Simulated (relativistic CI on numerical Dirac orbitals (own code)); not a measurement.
## Energy levels of No100+

Calculated at this level of theory: Dirac-Coulomb-Breit CI, separate exchange-only KLI orbitals for each configuration, a model potential for QED, unscaled Slater integrals (own radial code, finite nucleus).

Configurations in the expansion: 1s², 1s2s, 1s2p, 1s3s, 1s3p, 1s3d, 1s4s, 1s4p, 1s4d, 1s4f, 1s5s, 1s5p, 1s5d, 1s5f, 1s5g, 1s6s, 1s6p, 1s6d, 2s². Levels of other configurations are missing.

| No. | Configuration | Term | J | E (10³ cm⁻¹) | % | Landé g | jj configuration (%) |
| --- | --- | --- | --- | --- | --- | --- | --- |
| 1 | 1s² | ¹S | 0 | 0 | 100 |  | closed (100) |
| 2 | 1s2s | ³S | 1 | 988672 | 100 | 1.726 | 1s 2s (100) |
| 3 | 1s2p | ³P° | 1 | 989754 | 67 | 1.058 | 1s 2p1/2 (100) |
| 4 | 1s2p | ³P° | 0 | 991206 | 100 |  | 1s 2p1/2 (100) |
| 5 | 1s2s | ¹S | 0 | 991476 | 100 |  | 1s 2s (100) |
| 6 | 1s2p | ³P° | 2 | 1049032 | 100 | 1.335 | 1s 2p3/2 (100) |
| 7 | 1s2p | ¹P° | 1 | 1049606 | 67 | 1.183 | 1s 2p3/2 (100) |
| 8 | 1s3s | ³S | 1 | 1190836 | 100 | 1.759 | 1s 3s (100) |
| 9 | 1s3p | ³P° | 1 | 1191082 | 67 | 1.091 | 1s 3p1/2 (100) |
| 10 | 1s3p | ³P° | 0 | 1191444 | 100 |  | 1s 3p1/2 (100) |
| 11 | 1s3s | ¹S | 0 | 1191572 | 100 |  | 1s 3s (100) |
| 12 | 1s3p | ³P° | 2 | 1208772 | 100 | 1.366 | 1s 3p3/2 (100) |
| 13 | 1s3d | ³D | 2 | 1208820 | 60 | 0.965 | 1s 3d3/2 (100) |
| 14 | 1s3d | ³D | 1 | 1208911 | 100 | 0.567 | 1s 3d3/2 (100) |
| 15 | 1s3p | ¹P° | 1 | 1208957 | 67 | 1.234 | 1s 3p3/2 (100) |
| 16 | 1s3d | ³D | 3 | 1212984 | 100 | 1.235 | 1s 3d5/2 (100) |
| 17 | 1s3d | ¹D | 2 | 1213038 | 60 | 1.104 | 1s 3d5/2 (100) |
| 18 | 1s4s | ³S | 1 | 1258684 | 100 | 1.770 | 1s 4s (100) |
| 19 | 1s4p | ³P° | 1 | 1258776 | 67 | 1.102 | 1s 4p1/2 (100) |
| 20 | 1s4p | ³P° | 0 | 1258917 | 100 |  | 1s 4p1/2 (100) |
| 21 | 1s4s | ¹S | 0 | 1258976 | 100 |  | 1s 4s (100) |
| 22 | 1s4p | ³P° | 2 | 1266114 | 100 | 1.377 | 1s 4p3/2 (100) |
| 23 | 1s4d | ³D | 2 | 1266136 | 60 | 0.976 | 1s 4d3/2 (100) |
| 24 | 1s4d | ³D | 1 | 1266175 | 100 | 0.585 | 1s 4d3/2 (100) |
| 25 | 1s4p | ¹P° | 1 | 1266193 | 67 | 1.252 | 1s 4p3/2 (100) |
| 26 | 1s4f | ³F° | 3 | 1267912 | 57 | 0.960 | 1s 4f5/2 (100) |
| 27 | 1s4d | ³D | 3 | 1267913 | 100 | 1.246 | 1s 4d5/2 (100) |
| 28 | 1s4f | ³F° | 2 | 1267928 | 100 | 0.718 | 1s 4f5/2 (100) |
| 29 | 1s4d | ¹D | 2 | 1267937 | 60 | 1.119 | 1s 4d5/2 (100) |
| 30 | 1s4f | ³F° | 4 | 1268743 | 100 | 1.180 | 1s 4f7/2 (100) |
| 31 | 1s4f | ¹F° | 3 | 1268754 | 57 | 1.071 | 1s 4f7/2 (100) |
| 32 | 1s5s | ³S | 1 | 1288951 | 100 | 1.774 | 1s 5s (100) |
| 33 | 1s5p | ³P° | 1 | 1288995 | 67 | 1.107 | 1s 5p1/2 (100) |
| 34 | 1s5p | ³P° | 0 | 1289064 | 100 |  | 1s 5p1/2 (100) |
| 35 | 1s5s | ¹S | 0 | 1289095 | 100 |  | 1s 5s (100) |
| 36 | 1s5p | ³P° | 2 | 1292690 | 100 | 1.382 | 1s 5p3/2 (100) |
| 37 | 1s5d | ³D | 2 | 1292702 | 60 | 0.981 | 1s 5d3/2 (100) |
| 38 | 1s5d | ³D | 1 | 1292722 | 100 | 0.594 | 1s 5d3/2 (100) |
| 39 | 1s5p | ¹P° | 1 | 1292731 | 67 | 1.261 | 1s 5p3/2 (100) |
| 40 | 1s5f | ³F° | 3 | 1293613 | 57 | 0.965 | 1s 5f5/2 (100) |
| 41 | 1s5d | ³D | 3 | 1293613 | 100 | 1.251 | 1s 5d5/2 (100) |
| 42 | 1s5f | ³F° | 2 | 1293621 | 100 | 0.726 | 1s 5f5/2 (100) |
| 43 | 1s5d | ¹D | 2 | 1293625 | 60 | 1.127 | 1s 5d5/2 (100) |
| 44 | 1s5g | ³G | 4 | 1294041 | 55 | 0.963 | 1s 5g7/2 (100) |
| 45 | 1s5f | ³F° | 4 | 1294041 | 100 | 1.186 | 1s 5f7/2 (100) |
| 46 | 1s5g | ³G | 3 | 1294045 | 100 | 0.792 | 1s 5g7/2 (100) |
| 47 | 1s5f | ¹F° | 3 | 1294047 | 57 | 1.078 | 1s 5f7/2 (100) |
| 48 | 1s5g | ³G | 5 | 1294291 | 100 | 1.147 | 1s 5g9/2 (100) |
| 49 | 1s5g | ¹G | 4 | 1294295 | 55 | 1.054 | 1s 5g9/2 (100) |
| 50 | 1s6s | ³S | 1 | 1304945 | 100 | 1.777 | 1s 6s (100) |
| 51 | 1s6p | ³P° | 1 | 1304969 | 67 | 1.109 | 1s 6p1/2 (100) |
| 52 | 1s6p | ³P° | 0 | 1305008 | 100 |  | 1s 6p1/2 (100) |
| 53 | 1s6s | ¹S | 0 | 1305027 | 100 |  | 1s 6s (100) |
| 54 | 1s6p | ³P° | 2 | 1307079 | 100 | 1.385 | 1s 6p3/2 (100) |
| 55 | 1s6d | ³D | 2 | 1307086 | 60 | 0.984 | 1s 6d3/2 (100) |
| 56 | 1s6d | ³D | 1 | 1307098 | 100 | 0.598 | 1s 6d3/2 (100) |
| 57 | 1s6p | ¹P° | 1 | 1307103 | 67 | 1.266 | 1s 6p3/2 (100) |
| 58 | 1s6d | ³D | 3 | 1307612 | 100 | 1.254 | 1s 6d5/2 (100) |
| 59 | 1s6d | ¹D | 2 | 1307620 | 60 | 1.131 | 1s 6d5/2 (100) |

Energies count from the lowest computed level; ° marks odd parity. Filled j subshells are mostly left out of the jj labels.

The mean weight of the leading LS term, summed over parents, in these 59 levels is 85 %, and that of the leading jj configuration (from the same eigenvectors) 100 %, so jj coupling describes them better and the LS labels are nominal.

At this charge energies of transitions that change n are usually good to better than 1 %, and those within a shell (Δn = 0) to a few per cent.

LS names give the leading component of a level, which can be under half, so a name can repeat, a term be missing and a line seem to break the LS rules.

A run of the calculation behind this took 1.5 s of wall time on one thread (processor not recorded).
